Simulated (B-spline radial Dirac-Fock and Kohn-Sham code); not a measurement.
Model: configuration-average Dirac-Fock orbitals. Program: a radial atomic solver.

Q: This computed X-ray form factor belongs to an atom or ion in its tabulated ground configuration. Which?

| sin θ/λ (Å⁻¹) | f₀ |
| --- | --- |
| 0.05 | 10.000 |
| 0.3 | 9.983 |
| 0.5 | 9.952 |
| 0.7 | 9.906 |
| 0.8 | 9.877 |
| 1.1 | 9.770 |
| 1.6 | 9.522 |
| 2 | 9.267 |
| 3.5 | 7.982 |

A: Pu⁸⁴⁺, with 10 electrons in [He] 2s2 2p6. f₀ tends to the number of electrons as s goes to zero, which the first rows give only roughly, and the rate of fall reflects the nuclear charge, 94.

Q: This computed X-ray form factor belongs to an atom or ion in its tabulated ground configuration. Which?

```csv
sin θ/λ (Å⁻¹),f₀
0.08,8.999
0.09,8.999
0.17,8.996
0.2,8.994
0.44,8.972
0.54,8.957
0.65,8.938
1.43,8.708
3.82,7.186
```

A: Es⁹⁰⁺, with 9 electrons in [He] 2s2 2p5. f₀ tends to the number of electrons as s goes to zero, which the first rows give only roughly, and the rate of fall reflects the nuclear charge, 99.

Q: This computed X-ray form factor belongs to an atom or ion in its tabulated ground configuration. Which?

| sin θ/λ (Å⁻¹) | f₀ |
| --- | --- |
| 0.11 | 2.987 |
| 0.18 | 2.965 |
| 0.22 | 2.948 |
| 0.43 | 2.812 |
| 0.84 | 2.414 |
| 2.04 | 1.551 |
| 2.55 | 1.367 |
| 3.98 | 0.926 |
| 4.97 | 0.670 |

A: K¹⁶⁺, with 3 electrons in [He] 2s1. f₀ tends to the number of electrons as s goes to zero, which the first rows give only roughly, and the rate of fall reflects the nuclear charge, 19.

Q: This computed X-ray form factor belongs to an atom or ion in its tabulated ground configuration. Which?

```
sin θ/λ (Å⁻¹)      f₀
         0.05  13.994
         0.35  13.713
         0.45  13.532
          0.5  13.426
          0.6  13.188
          1.4  10.515
          1.6   9.802
          2.5   7.215
            5   3.620
```

A: Pm⁴⁷⁺, with 14 electrons in [Ne] 3s2 3p2. f₀ tends to the number of electrons as s goes to zero, which the first rows give only roughly, and the rate of fall reflects the nuclear charge, 61.

Q: This computed X-ray form factor belongs to an atom or ion in its tabulated ground configuration. Which?

```tsv
sin θ/λ (Å⁻¹)	f₀
0.09	4.998
0.11	4.997
0.14	4.995
0.17	4.992
0.2	4.990
0.25	4.984
0.94	4.777
1.14	4.677
1.68	4.340
```

A: La⁵²⁺, with 5 electrons in [He] 2s2 2p1. f₀ tends to the number of electrons as s goes to zero, which the first rows give only roughly, and the rate of fall reflects the nuclear charge, 57.
